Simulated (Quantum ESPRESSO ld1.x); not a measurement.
The numbers below are computed, except where a source is named.
Cf XXXIX, configuration [Kr] 4d10 4f14. Code: ld1.x of Quantum ESPRESSO 7.5. Model: scalar-relativistic Kohn-Sham, revPBE, spin-unpolarised, spherical densities, point nucleus.

Normalised radial functions P(r) = r R(r), r in bohr:

```
   r/bohr * 3p (the largest magnitude, 2.94, reaches the edge; | marks zero)
 0.001265                             *
 0.001647                             |*
 0.002127                             |*
 0.002748                             |*
 0.003578                             | *
 0.004622                             |  *
 0.006018                             |   *
 0.007774                             |    *
  0.01004                             |       *
  0.01308                             |         *
  0.01689                             |            *
  0.02199                             |              *
  0.02841                             |               *
   0.0367                             |              *
  0.04779                             |        *
  0.06173                           * |
  0.07974               *             |
   0.1038     *                       |
   0.1341  *                          |
   0.1747       *                     |
   0.2256                 *           |
   0.2914                        *    |
   0.3795                            *|
   0.4902                             *
   0.6332                             *
   0.8245                             *
    1.065                             *
    1.387                             *
    1.791                             *
```

3p: eigenvalue -6602.9 eV, 1 radial node at r = 0.0595 bohr, <r> = 0.140 bohr, 90 % of the charge inside 0.209 bohr.

Run time: the calculation behind this took 0.79 s of wall time on one thread of Intel Xeon at 2.6 GHz. The host was shared with other jobs, which can slow a run.
